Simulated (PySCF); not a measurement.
## Correlation energy of Cm⁷⁸⁺ (curium, charge +78)

[Ar], closed-shell 1S. Computed with PySCF 2.14 in an even-tempered Gaussian basis (16 s from 28 bohr⁻², ratio 2.5; 13 p from 37 bohr⁻², ratio 2.5; 4 d from 140 bohr⁻², ratio 2.7; 4 f from 220 bohr⁻², ratio 2.7), with the spin-free X2C one-electron Hamiltonian (Gaussian nucleus). Frozen: 1s2; 16 electrons correlated; the 18 highest virtual orbitals of each spin left out.

| level | correlation energy (mhartree) |
| --- | --- |
| CCSD | -777.72 |
| (T) | -0.45 |
| CCSD(T) | -778.17 |

Diagnostics: T1 = 9.0e-05, D1 = 0.0002, largest double amplitude 0.009.

Question: Is a single reference adequate?

Answer: Yes, within this model without spin-orbit coupling: T1 lies below 0.03 and no double amplitude reaches 0.07.

At this charge the one-electron X2C treatment keeps the bare 1/r₁₂, with no two-electron picture change or Breit term. The effect here is smaller than on the frozen 1s shell; and a scalar Hamiltonian misses the large spin-orbit splitting of the p shells, which matters for ns² → np² pairs.
